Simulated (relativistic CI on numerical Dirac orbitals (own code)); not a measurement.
## Inner-shell lines of Au61+

These numbers are calculated, not measured: Dirac-Coulomb-Breit CI, separate exchange-only KLI orbitals for each configuration, model QED (radiative potential, 1s self-energy scaled to tabulated hydrogen-like ionisation energies), valence Slater integrals scaled by 0.9 (own radial code, finite nucleus).

Configurations in the expansion (outside the closed core 1s2 2s2 3s2 3p6): 2p6, 2p5 3d, 2p5 4s, 2p5 4d. Levels of other configurations are missing.

The table holds the strongest lines. The upper levels have an inner-shell vacancy. Auger decay, open to those above the ionisation limit, is not computed, and radiative decays to configurations outside the model are missing too. Absolute energies can be off by a few tenths of a per cent, and at this charge the scaling can make term splittings too narrow, so close lines can change order. LS names give the leading component, which can be well under half, for lower levels too. Brackets number the levels in order of energy.

```
 E (eV)              Upper         Lower   A (s⁻¹)  gA (s⁻¹)
10057.6   2p5 3d 3P°_1 [4]  2p6 1S_0 [1]  1.38e+14  4.15e+14
10203.8   2p5 3d 1P°_1 [9]  2p6 1S_0 [1]  3.29e+15  9.87e+15
11923.7  2p5 3d 3D°_1 [11]  2p6 1S_0 [1]  2.05e+15  6.14e+15
12651.0  2p5 4s 1P°_1 [15]  2p6 1S_0 [1]  5.87e+13  1.76e+14
13043.7  2p5 4d 3P°_1 [18]  2p6 1S_0 [1]  4.82e+13  1.45e+14
13098.1  2p5 4d 1P°_1 [23]  2p6 1S_0 [1]  1.15e+15  3.44e+15
14497.1  2p5 4s 3P°_1 [25]  2p6 1S_0 [1]  1.91e+13  5.74e+13
14898.5  2p5 4d 3D°_1 [27]  2p6 1S_0 [1]  7.21e+14  2.16e+15
```

Timing: the calculation behind this took 0.13 s on one thread (processor not recorded).
